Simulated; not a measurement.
Consider the cleavage of the Si–Si bond: `C=C[Si@H](O)[Si@@H](O)Cl` + `[OH][GeH3]` → `O[SiH](Cl)[O][GeH3]` + `C=C[SiH2]O`.

Program: an electronic-structure code. Geometries: PBE0-D4/def2-TZVP. ΔE: electronic, gas phase. CCSD(T)/CBS is the MP2 limit (def2-TZVPP, def2-QZVPP) plus CCSD(T) − MP2 in def2-TZVPP, frozen cores. Functionals use def2-TZVPP. For Ge outer-core shells are correlated without core-valence functions, which leaves a few kJ/mol of doubt a bond. Scalar relativity is left out up to krypton. One conformer a species, not always the lowest.

| species | B2PLYP energy (Eh) |
| --- | --- |
| `C=C[Si@H](O)[Si@@H](O)Cl` | -1269.78471 |
| `[OH][GeH3]` | -2154.25522 |
| `O[SiH](Cl)[O][GeH3]` | -2979.70747 |
| `C=C[SiH2]O` | -444.39096 |

Question: Work out ΔE.

Answer: ΔE = (-2979.70747) + (-444.39096) − (-1269.78471) − (-2154.25522) = -0.05850 Eh = -153.6 kJ/mol. CCSD(T)/CBS gives -149.9 kJ/mol.

Largest T1 diagnostic among the species: 0.012.

From PBE to PBE0 (25 % exact exchange), in def2-TZVPP and without D4, ΔE moves by −11.3 kJ/mol. The D4 term adds +3.9 kJ/mol with B3LYP and +2.7 kJ/mol with PBE0; it sums over pairs of atoms, weighted by their polarisabilities, and B3LYP, whose exchange is more repulsive, gets the larger term. In def2-TZVPP, CCSD(T) changes the Hartree–Fock value by +26.8 kJ/mol (the triples alone add +4.0 kJ/mol) and MP2 changes it by +21.7 kJ/mol.

B3LYP here is the variant with VWN-RPA as its local correlation; programs differ in this.

Wall times of runs on species here (6 to 14 atoms): PBE0-D4/def2-TZVPP single point (4 runs), 0.4 to 5.5 s each on 2 to 4 threads, plus one NVIDIA H100 GPU for one of the runs; PBE0-D4/def2-TZVP vibrational analysis (2 runs), 11 s to 4 min each on 2 to 4 threads. They ran on various AMD EPYC, Arm Neoverse and Intel Xeon processors (where recorded). Some hosts and some GPUs were shared, and the program was a development build.
